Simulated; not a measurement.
Coulomb parameter of the 5f shell of the americium ion Am+ in the model configuration [Rn] 5f6 6d1 7s1, as a second difference U = [E(n + 1) + E(n - 1) - 2 E(n)] / (1)^2 with all orbitals relaxed. "Bare": the charge of the atom changes with n. "Screened": the 6d shell takes up the change at fixed total charge, which measures U(5f,5f) + U(6d,6d) - 2 U(5f,6d). Calculated with a radial shooting solver on a logarithmic mesh with Libxc functionals: scalar-relativistic Kohn-Sham, BLYP, spin-unpolarised, spherical densities, finite nucleus; Fermi nuclear charge, rms radius 5.9048 fm.

case,configuration,E - E(n) (eV)
start,[Rn] 5f6 6d1 7s1,0.000
bare +1,[Rn] 5f7 6d1 7s1,-6.771
bare -1,[Rn] 5f5 6d1 7s1,18.442
screened +1,[Rn] 5f7 7s1,-3.149
screened -1,[Rn] 5f5 6d2 7s1,5.704

U(bare) = 11.671 eV, U(screened by 6d) = 2.555 eV, against the Slater integral F0(5f,5f) = 19.551 eV with frozen orbitals.

Timing: 5 timed runs behind this took 0.15 to 0.17 s of wall time each (median 0.15 s), on one thread (processor not recorded).
